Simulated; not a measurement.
Consider the ligand exchange at a B–N bond: `C=CB(N)[SiH2]F` + H₂S → `C=CB(S)[SiH2]F` + NH₃.

Program: an electronic-structure code. Geometries: PBE0-D4/def2-TZVP. ΔE: electronic, gas phase. CCSD(T)/CBS is the MP2 limit (def2-TZVPP, def2-QZVPP) plus CCSD(T) − MP2 in def2-TZVPP, frozen cores. This one scheme is used for every species. Functionals use def2-TZVPP. One conformer a species, not always the lowest.

```json
{"level": "ωB97X-V", "ΔE (kJ/mol)": "40.1", "difference from CCSD(T)/CBS": "4.8"}
{"level": "ωB97M-V", "ΔE (kJ/mol)": "41.0", "difference from CCSD(T)/CBS": "5.7"}
{"level": "B2PLYP", "ΔE (kJ/mol)": "39.8", "difference from CCSD(T)/CBS": "4.5"}
{"level": "r2SCAN", "ΔE (kJ/mol)": "33.4", "difference from CCSD(T)/CBS": "-1.9"}
{"level": "MP2/def2-TZVPP", "ΔE (kJ/mol)": "33.1", "difference from CCSD(T)/CBS": "-2.2"}
{"level": "SCS-MP2/def2-TZVPP", "ΔE (kJ/mol)": "37.8", "difference from CCSD(T)/CBS": "2.5"}
{"level": "MP2/def2-QZVPP", "ΔE (kJ/mol)": "32.1", "difference from CCSD(T)/CBS": "-3.2"}
{"level": "HF/CBS(def2)", "ΔE (kJ/mol)": "50.1", "difference from CCSD(T)/CBS": "14.8"}
{"level": "MP2/CBS(def2)", "ΔE (kJ/mol)": "30.8", "difference from CCSD(T)/CBS": "-4.5"}
{"level": "CCSD/CBS(def2)", "ΔE (kJ/mol)": "38.9", "difference from CCSD(T)/CBS": "3.6"}
{"level": "CCSD(T)/CBS", "ΔE (kJ/mol)": "35.3", "difference from CCSD(T)/CBS": "0"}
```

Largest T1 diagnostic among the species: 0.014.

The D4 term adds −4.8 kJ/mol with B3LYP and −2.5 kJ/mol with PBE0; it sums over pairs of atoms, weighted by their polarisabilities, and B3LYP, whose exchange is more repulsive, gets the larger term. In def2-TZVPP, CCSD(T) changes the Hartree–Fock value by −11.5 kJ/mol (the triples alone add −3.6 kJ/mol) and MP2 changes it by −16.0 kJ/mol.

B3LYP here is the variant with VWN-RPA as its local correlation; programs differ in this.

CCSD(T)/CBS has its own doubt, a few kJ/mol and more with outer-core shells, so smaller differences from it don't rank the levels.

Wall times of runs on species here (3 to 13 atoms): B97M-V/def2-TZVPP single point (2 runs), 0.55 to 1.2 s each on 2 threads; PBE0-D4/def2-TZVP vibrational analysis (2 runs), 2.9 to 7.5 s each on 2 threads; wB97X-V/def2-TZVPP single point (4 runs), 0.45 to 11 s each on 2 to 4 threads; CCSD(T)/def2-QZVPP single point (2 runs), 8 to 10 s each on 2 threads; PBE0-D4/def2-TZVP relaxation (4 runs), 0.6 to 47 s each on 2 to 4 threads; CCSD(T)/def2-TZVPP single point (4 runs), 0.3 s to 18 min each on 2 to 4 threads. They ran on various AMD EPYC and Arm Neoverse processors (where recorded). Some hosts were shared, and the program was a development build.
